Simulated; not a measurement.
Results of a calculation; reference values are marked as such.
At, 85 electrons, occupied as [Xe] 4f14 5d10 6s1 6p6 (not the ground configuration). Level of theory: Dirac Kohn-Sham, PBE, spin-unpolarised, spherical densities, point nucleus (a radial shooting solver on a logarithmic mesh with Libxc functionals).

Radial electron density D(r) = 4 pi r^2 rho(r):

| r (bohr) | D(r) (e/bohr) |
|---|---|
| 0.001729 | 31.99 |
| 0.002013 | 38.67 |
| 0.002343 | 46.38 |
| 0.002728 | 55.11 |
| 0.003176 | 64.79 |
| 0.003697 | 75.23 |
| 0.004304 | 86.12 |
| 0.005011 | 96.98 |
| 0.005833 | 107.2 |
| 0.006845 | 116.4 |
| 0.007969 | 122.8 |
| 0.009277 | 126.3 |
| 0.0108 | 126.6 |
| 0.01257 | 123.9 |
| 0.01464 | 119.2 |
| 0.01704 | 114.4 |
| 0.01984 | 111.8 |
| 0.02309 | 113.9 |
| 0.02688 | 121.7 |
| 0.0313 | 134.3 |
| 0.03673 | 149.2 |
| 0.04276 | 159.2 |
| 0.04978 | 160.5 |
| 0.05795 | 152.3 |
| 0.06746 | 139.0 |
| 0.07853 | 129.3 |
| 0.09143 | 130.5 |
| 0.1064 | 141.7 |
| 0.1239 | 152.4 |
| 0.1442 | 149.5 |
| 0.1693 | 128.2 |
| 0.1971 | 102.7 |
| 0.2294 | 89.48 |
| 0.2671 | 93.92 |
| 0.3109 | 104.0 |
| 0.362 | 102.6 |
| 0.4214 | 84.82 |
| 0.4906 | 60.35 |
| 0.5711 | 41.74 |
| 0.6648 | 33.00 |
| 0.774 | 29.61 |
| 0.9083 | 25.61 |
| 1.057 | 19.77 |
| 1.231 | 13.68 |
| 1.433 | 9.138 |
| 1.668 | 6.477 |
| 1.942 | 4.999 |
| 2.261 | 3.931 |
| 2.632 | 2.901 |
| 3.064 | 1.913 |
| 3.567 | 1.099 |
| 4.186 | 0.5220 |
| 4.873 | 0.2192 |
| 5.673 | 0.07756 |
| 6.605 | 0.02242 |
| 7.689 | 0.005113 |
| 8.951 | 0.0008906 |

D(r) has 4 maxima, at r = 0.0101, 0.0471, 0.131, 0.331 bohr, and minima at 0.0202, 0.0837, 0.237 bohr, inside which lie 2.04, 11.02, 30.15 electrons.

The calculation behind this took 0.18 s on one thread (processor not recorded).
